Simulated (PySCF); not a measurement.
A series of related molecules.

All values: PBE0/pcSseg-1 (PySCF) at GFN2-xTB geometries, gas phase, one conformer each.

(1) Rank by dipole moment, lowest first.
A. `[CH3:1][O:2]/[CH:3]=[CH:4]/[Si@@H:5]1[O:6][CH2:7][CH2:8][S:9]1` with C1–O2–C3–C4 0°, C3–C4–Si5–O6 8°, C4–Si5–O6–C7 -135°, Si5–O6–C7–C8 39°, O6–C7–C8–S9 -45°, C7–C8–S9–Si5 30°
B. `[OH:1][CH2:2]/[CH:3]=[CH:4]/[Si@H:5]1[O:6][CH2:7][CH2:8][S:9]1` with H–O1–C2–C3 55°, O1–C2–C3–C4 5°, C3–C4–Si5–O6 144°, C4–Si5–O6–C7 138°, Si5–O6–C7–C8 -40°, O6–C7–C8–S9 45°, C7–C8–S9–Si5 -28°
C. `[CH3:1][C:2](=[O:3])/[CH:4]=[CH:5]/[Si@H:6]1[O:7][CH2:8][CH2:9][S:10]1` with C1–C2–C4–C5 175°, C4–C5–Si6–O7 -9°, C5–Si6–O7–C8 134°, Si6–O7–C8–C9 -39°, O7–C8–C9–S10 45°, C8–C9–S10–Si6 -29°
D. `[CH3:1][C:2]#[C:3]/[CH:4]=[CH:5]\[Si@H:6]1[O:7][CH2:8][CH2:9][S:10]1` with C4–C5–Si6–O7 162°, C5–Si6–O7–C8 139°, Si6–O7–C8–C9 -41°, O7–C8–C9–S10 45°, C8–C9–S10–Si6 -27°
E. `[CH3:1]/[CH:2]=[CH:3]/[Si@@H:4]1[O:5][CH2:6][CH2:7][S:8]1` with C2–C3–Si4–O5 130°, C3–Si4–O5–C6 -114°, Si4–O5–C6–C7 -29°, O5–C6–C7–S8 44°, C6–C7–S8–Si4 -35°
F. `[O:1]=[CH:2]/[CH:3]=[CH:4]/[Si@H:5]1[O:6][CH2:7][CH2:8][S:9]1` with O1–C2–C3–C4 -178°, C3–C4–Si5–O6 -4°, C4–Si5–O6–C7 133°, Si5–O6–C7–C8 -38°, O6–C7–C8–S9 44°, C7–C8–S9–Si5 -29°

## Answers

(1) D (0.52 D), E (1.00 D), A (1.37 D), B (1.71 D), F (2.81 D), C (3.91 D).

All values together:

```
                  SMILES                          change     formula  μ (D)  HOMO (eV)  LUMO (eV)  lowest IAO charge (e)  highest IAO charge (e)  lowest Hirshfeld charge (e)  highest Hirshfeld charge (e)
        C=C[Si@@H]1OCCS1                          parent    C4H8OSSi   1.42      -6.76      -0.68             -0.642 (O)             +1.059 (Si)                   -0.226 (O)                   +0.392 (Si)
   CCO/C=C/[Si@@H]1OCCS1        H on C replaced by OC2H5  C6H12O2SSi   1.24      -6.63       0.10             -0.649 (O)             +1.074 (Si)                   -0.231 (O)                   +0.381 (Si)
    CS/C=C/[Si@@H]1OCCS1         H on C replaced by SCH3  C5H10OS2Si   1.22      -6.39      -0.69             -0.640 (O)             +1.060 (Si)                   -0.231 (O)                   +0.381 (Si)
    CO/C=C/[Si@@H]1OCCS1         H on C replaced by OCH3  C5H10O2SSi   1.37      -6.59      -0.05             -0.645 (O)             +1.069 (Si)                   -0.227 (O)                   +0.383 (Si)
 CC(=O)/C=C/[Si@H]1OCCS1        H on C replaced by COCH3  C6H10O2SSi   3.91      -6.97      -2.10             -0.644 (O)             +1.062 (Si)                   -0.230 (O)                   +0.399 (Si)
     OC/C=C/[Si@H]1OCCS1        H on C replaced by CH2OH  C5H10O2SSi   1.71      -6.76      -0.65             -0.642 (O)             +1.059 (Si)                   -0.233 (O)                   +0.383 (Si)
   CC#C/C=C\[Si@H]1OCCS1     H on C replaced by propynyl   C7H10OSSi   0.52      -6.61      -1.33             -0.641 (O)             +1.056 (Si)                   -0.233 (O)                   +0.379 (Si)
 C=C(C)/C=C/[Si@H]1OCCS1  H on C replaced by isopropenyl   C7H12OSSi   1.29      -6.70      -1.28             -0.647 (O)             +1.065 (Si)                   -0.230 (O)                   +0.387 (Si)
    O=C/C=C/[Si@H]1OCCS1          H on C replaced by CHO   C5H8O2SSi   2.81      -7.11      -2.31             -0.642 (O)             +1.065 (Si)                   -0.224 (O)                   +0.400 (Si)
    C=C/C=C/[Si@H]1OCCS1        H on C replaced by vinyl   C6H10OSSi   1.13      -6.68      -1.47             -0.641 (O)             +1.057 (Si)                   -0.232 (O)                   +0.385 (Si)
[SiH3]C/C=C/[Si@H]1OCCS1      H on C replaced by CH2SiH3  C5H12OSSi2   1.30      -6.72      -0.69             -0.647 (O)             +1.054 (Si)                   -0.236 (O)                   +0.381 (Si)
     C/C=C/[Si@@H]1OCCS1          H on C replaced by CH3   C5H10OSSi   1.00      -6.74      -0.38             -0.648 (O)             +1.060 (Si)                   -0.237 (O)                   +0.386 (Si)
```

Conformers: `[CH2:1]=[CH:2][Si@@H:3]1[O:4][CH2:5][CH2:6][S:7]1` with C1–C2–Si3–O4 7°, C2–Si3–O4–C5 -135°, Si3–O4–C5–C6 39°, O4–C5–C6–S7 -45°, C5–C6–S7–Si3 29°; `[CH3:1][CH2:2][O:3]/[CH:4]=[CH:5]/[Si@@H:6]1[O:7][CH2:8][CH2:9][S:10]1` with C1–C2–O3–C4 180°, C2–O3–C4–C5 -1°, C4–C5–Si6–O7 -3°, C5–Si6–O7–C8 -117°, Si6–O7–C8–C9 -28°, O7–C8–C9–S10 44°, C8–C9–S10–Si6 -35°; `[CH3:1][S:2]/[CH:3]=[CH:4]/[Si@@H:5]1[O:6][CH2:7][CH2:8][S:9]1` with C1–S2–C3–C4 178°, C3–C4–Si5–O6 -149°, C4–Si5–O6–C7 -137°, Si5–O6–C7–C8 40°, O6–C7–C8–S9 -45°, C7–C8–S9–Si5 28°; `[CH3:1][O:2]/[CH:3]=[CH:4]/[Si@@H:5]1[O:6][CH2:7][CH2:8][S:9]1` with C1–O2–C3–C4 0°, C3–C4–Si5–O6 8°, C4–Si5–O6–C7 -135°, Si5–O6–C7–C8 39°, O6–C7–C8–S9 -45°, C7–C8–S9–Si5 30°; `[CH3:1][C:2](=[O:3])/[CH:4]=[CH:5]/[Si@H:6]1[O:7][CH2:8][CH2:9][S:10]1` with C1–C2–C4–C5 175°, C4–C5–Si6–O7 -9°, C5–Si6–O7–C8 134°, Si6–O7–C8–C9 -39°, O7–C8–C9–S10 45°, C8–C9–S10–Si6 -29°; `[OH:1][CH2:2]/[CH:3]=[CH:4]/[Si@H:5]1[O:6][CH2:7][CH2:8][S:9]1` with H–O1–C2–C3 55°, O1–C2–C3–C4 5°, C3–C4–Si5–O6 144°, C4–Si5–O6–C7 138°, Si5–O6–C7–C8 -40°, O6–C7–C8–S9 45°, C7–C8–S9–Si5 -28°; `[CH3:1][C:2]#[C:3]/[CH:4]=[CH:5]\[Si@H:6]1[O:7][CH2:8][CH2:9][S:10]1` with C4–C5–Si6–O7 162°, C5–Si6–O7–C8 139°, Si6–O7–C8–C9 -41°, O7–C8–C9–S10 45°, C8–C9–S10–Si6 -27°; `[CH2:1]=[C:2]([CH3:3])/[CH:4]=[CH:5]/[Si@H:6]1[O:7][CH2:8][CH2:9][S:10]1` with C1–C2–C4–C5 -178°, C4–C5–Si6–O7 9°, C5–Si6–O7–C8 113°, Si6–O7–C8–C9 30°, O7–C8–C9–S10 -44°, C8–C9–S10–Si6 34°; `[O:1]=[CH:2]/[CH:3]=[CH:4]/[Si@H:5]1[O:6][CH2:7][CH2:8][S:9]1` with O1–C2–C3–C4 -178°, C3–C4–Si5–O6 -4°, C4–Si5–O6–C7 133°, Si5–O6–C7–C8 -38°, O6–C7–C8–S9 44°, C7–C8–S9–Si5 -29°; `[CH2:1]=[CH:2]/[CH:3]=[CH:4]/[Si@H:5]1[O:6][CH2:7][CH2:8][S:9]1` with C1–C2–C3–C4 179°, C3–C4–Si5–O6 144°, C4–Si5–O6–C7 138°, Si5–O6–C7–C8 -40°, O6–C7–C8–S9 44°, C7–C8–S9–Si5 -27°; `[SiH3:1][CH2:2]/[CH:3]=[CH:4]/[Si@H:5]1[O:6][CH2:7][CH2:8][S:9]1` with Si1–C2–C3–C4 -109°, C3–C4–Si5–O6 118°, C4–Si5–O6–C7 116°, Si5–O6–C7–C8 27°, O6–C7–C8–S9 -43°, C7–C8–S9–Si5 35°; `[CH3:1]/[CH:2]=[CH:3]/[Si@@H:4]1[O:5][CH2:6][CH2:7][S:8]1` with C2–C3–Si4–O5 130°, C3–Si4–O5–C6 -114°, Si4–O5–C6–C7 -29°, O5–C6–C7–S8 44°, C6–C7–S8–Si4 -35°.

Task: Give the shifts from the parent, `C=C[Si@@H]1OCCS1`.

Result: 
```json
{"SMILES": "CCO/C=C/[Si@@H]1OCCS1", "change in μ (D)": "-0.18", "change in HOMO (eV)": "+0.13", "change in LUMO (eV)": "+0.78"}
{"SMILES": "CS/C=C/[Si@@H]1OCCS1", "change in μ (D)": "-0.20", "change in HOMO (eV)": "+0.37", "change in LUMO (eV)": "-0.01"}
{"SMILES": "CO/C=C/[Si@@H]1OCCS1", "change in μ (D)": "-0.05", "change in HOMO (eV)": "+0.17", "change in LUMO (eV)": "+0.63"}
{"SMILES": "CC(=O)/C=C/[Si@H]1OCCS1", "change in μ (D)": "+2.49", "change in HOMO (eV)": "-0.21", "change in LUMO (eV)": "-1.42"}
{"SMILES": "OC/C=C/[Si@H]1OCCS1", "change in μ (D)": "+0.29", "change in HOMO (eV)": "0.00", "change in LUMO (eV)": "+0.03"}
{"SMILES": "CC#C/C=C\\[Si@H]1OCCS1", "change in μ (D)": "-0.90", "change in HOMO (eV)": "+0.15", "change in LUMO (eV)": "-0.65"}
{"SMILES": "C=C(C)/C=C/[Si@H]1OCCS1", "change in μ (D)": "-0.13", "change in HOMO (eV)": "+0.06", "change in LUMO (eV)": "-0.60"}
{"SMILES": "O=C/C=C/[Si@H]1OCCS1", "change in μ (D)": "+1.39", "change in HOMO (eV)": "-0.35", "change in LUMO (eV)": "-1.63"}
{"SMILES": "C=C/C=C/[Si@H]1OCCS1", "change in μ (D)": "-0.29", "change in HOMO (eV)": "+0.08", "change in LUMO (eV)": "-0.79"}
{"SMILES": "[SiH3]C/C=C/[Si@H]1OCCS1", "change in μ (D)": "-0.12", "change in HOMO (eV)": "+0.04", "change in LUMO (eV)": "-0.01"}
{"SMILES": "C/C=C/[Si@@H]1OCCS1", "change in μ (D)": "-0.42", "change in HOMO (eV)": "+0.02", "change in LUMO (eV)": "+0.30"}
```

Timing: 12 timed runs behind this (PBE0/pcSseg-1 NMR shielding; inputs of 15 to 22 atoms) needed 57 s to 2.2 min of wall time each (median 1.7 min), on one thread of AMD EPYC or Arm Neoverse N1. The hosts were shared with other jobs, which can slow a run.
